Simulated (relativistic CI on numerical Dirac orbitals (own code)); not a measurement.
**U66+: computed level list**

Method of calculation: Dirac-Coulomb-Breit CI, KLI orbitals optimised for each configuration, QED by a radiative potential, unscaled Slater integrals (own radial code, finite nucleus).

Configurations in the expansion (outside the closed core [Ne]): 3s2 3p6 3d8, 3s2 3p5 3d9, 3s2 3p4 3d10, 3s 3p6 3d9, 3p6 3d10, 3s 3p5 3d10, 3s2 3p6 3d7 4s, 3s2 3p6 3d7 4p, 3s2 3p4 3d9 4s, 3s2 3p6 3d7 4d, 3s2 3p5 3d8 4s, 3s2 3p4 3d9 4p, 3s2 3p6 3d7 4f, 3s2 3p4 3d9 4d, 3s2 3p5 3d8 4p, 3s 3p5 3d9 4s. Levels of other configurations are missing.

The lowest level is 3s2 3p6 3d8 3F_4, with 84 % of that term; Hund's rules for 3s2 3p6 3d8 give 3F with J = 4, in agreement.

| No. | Configuration | Term | J | E (eV) | % | Next component (%) | Landé g |
| --- | --- | --- | --- | --- | --- | --- | --- |
| 1 | 3s2 3p6 3d8 | 3F | 4 | 0.00 | 84 | 16 1G | 1.191 |
| 2 | 3s2 3p6 3d8 | 1D | 2 | 12.29 | 49 | 43 3P | 1.172 |
| 3 | 3s2 3p6 3d8 | 1S | 0 | 40.18 | 55 | 45 3P |  |
| 4 | 3s2 3p6 3d8 | 3F | 3 | 188.48 | 100 |  | 1.064 |
| 5 | 3s2 3p6 3d8 | 3P | 2 | 201.43 | 51 | 28 3F | 1.142 |
| 6 | 3s2 3p6 3d8 | 1G | 4 | 207.29 | 84 | 16 3F | 1.022 |
| 7 | 3s2 3p6 3d8 | 3P | 1 | 209.05 | 100 |  | 1.483 |
| 8 | 3s2 3p6 3d8 | 3F | 2 | 386.44 | 64 | 30 1D | 0.795 |
| 9 | 3s2 3p6 3d8 | 3P | 0 | 419.25 | 55 | 45 1S |  |
| 10 | 3s2 3p5 3d9 | 3F° | 4 | 677.02 | 100 |  | 1.231 |
| 11 | 3s2 3p5 3d9 | 1D° | 2 | 690.43 | 50 | 39 3P° | 1.175 |
| 12 | 3s2 3p5 3d9 | 3D° | 3 | 711.82 | 75 | 21 1F° | 1.235 |
| 13 | 3s2 3p5 3d9 | 1P° | 1 | 726.65 | 57 | 34 3P° | 1.110 |
| 14 | 3s2 3p5 3d9 | 3D° | 2 | 885.51 | 54 | 18 3F° | 1.059 |
| 15 | 3s2 3p5 3d9 | 3P° | 0 | 896.41 | 100 |  |  |
| 16 | 3s2 3p5 3d9 | 3P° | 1 | 897.78 | 49 | 42 3D° | 1.015 |
| 17 | 3s2 3p5 3d9 | 3F° | 3 | 897.88 | 55 | 42 1F° | 1.035 |
| 18 | 3s2 3p4 3d10 | 3P | 2 | 1398.27 | 67 | 33 1D | 1.317 |
| 19 | 3s2 3p4 3d10 | 1S | 0 | 1426.72 | 65 | 34 3P |  |
| 20 | 3s2 3p5 3d9 | 3P° | 2 | 1639.27 | 48 | 36 3D° | 1.275 |
| 21 | 3s2 3p5 3d9 | 3F° | 3 | 1647.65 | 41 | 37 1F° | 1.088 |
| 22 | 3s2 3p5 3d9 | 3F° | 2 | 1807.06 | 74 | 20 1D° | 0.746 |
| 23 | 3s2 3p5 3d9 | 3D° | 1 | 1851.42 | 49 | 35 1P° | 0.819 |
| 24 | 3s 3p6 3d9 | 3D | 3 | 1973.81 | 100 |  | 1.314 |
| 25 | 3s 3p6 3d9 | 1D | 2 | 1989.34 | 53 | 46 3D | 1.063 |
| 26 | 3s 3p6 3d9 | 3D | 1 | 2166.69 | 100 |  | 0.481 |
| 27 | 3s 3p6 3d9 | 3D | 2 | 2173.98 | 53 | 44 1D | 1.073 |
| 28 | 3s2 3p4 3d10 | 3P | 1 | 2332.96 | 100 |  | 1.483 |
| 29 | 3s2 3p4 3d10 | 1D | 2 | 2352.26 | 66 | 31 3P | 1.133 |
| 30 | 3s 3p5 3d10 | 3P° | 2 | 2652.83 | 100 |  | 1.478 |

Energies count from the lowest computed level; ° marks odd parity.

The mean weight of the leading LS term, summed over parents, in these 30 levels is 70 %, and that of the leading jj configuration (from the same eigenvectors) 100 %, so the LS labels are nominal.

At this charge energies of transitions that change n are usually good to better than 1 %, and those within a shell (Δn = 0) to a few per cent.

LS names give the leading component of a level, which can be under half, so a name can repeat, a term be missing and a line seem to break the LS rules.

Time and hardware: the calculation behind this took 1.6 s (wall time) on one thread (processor not recorded).
